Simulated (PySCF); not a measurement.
Constitutional and geometric isomers with formula CH6Si3. Gas-phase values, no solvent. One relaxed conformer stands for each flexible species; it need not be the lowest. Strings in code marks are SMILES.

The vertical ionisation energy (Delta-SCF) from two functionals at the same geometries (PBE0-D3(BJ)/def2-TZVP), both in PySCF: PBE-D3(BJ)/def2-TZVP and ωB97X-D3(BJ)/def2-TZVP. Delta-SCF ions had no search for a lower state. 

```
species                                          ωB97X-D3(BJ)/def2-TZVP (eV)
-----------------------------------------------  ---------------------------
`C1[SiH]=[SiH][SiH2]1`                                                  7.61
`C(=[SiH][SiH3])=[SiH2]`                                                8.12
`C[SiH]1[SiH]=[SiH]1`                                                   7.80
`[SiH2]1[Si](=[SiH]1)C`                                                 7.64
`[SiH2]=C1[SiH2][SiH2]1`                                                8.52
`[SiH2]=[SiH]C=[SiH2]` (Si–C–Si–Si torsion 48°)                         7.10
```

Q: What does PBE-D3(BJ)/def2-TZVP give for each?

A: 
- `C1[SiH]=[SiH][SiH2]1`: 7.61
- `C(=[SiH][SiH3])=[SiH2]`: 8.19
- `C[SiH]1[SiH]=[SiH]1`: 7.77
- `[SiH2]1[Si](=[SiH]1)C`: 7.60
- `[SiH2]=C1[SiH2][SiH2]1`: 8.38
- `[SiH2]=[SiH]C=[SiH2]` (Si–C–Si–Si torsion 48°): 7.18
Over these rows, drawn at random from the members with no instability flagged (it was tested for open shells, ions and some series alone), PBE minus ωB97X-D3(BJ): mean -0.01 eV, from -0.14 eV to +0.08 eV.
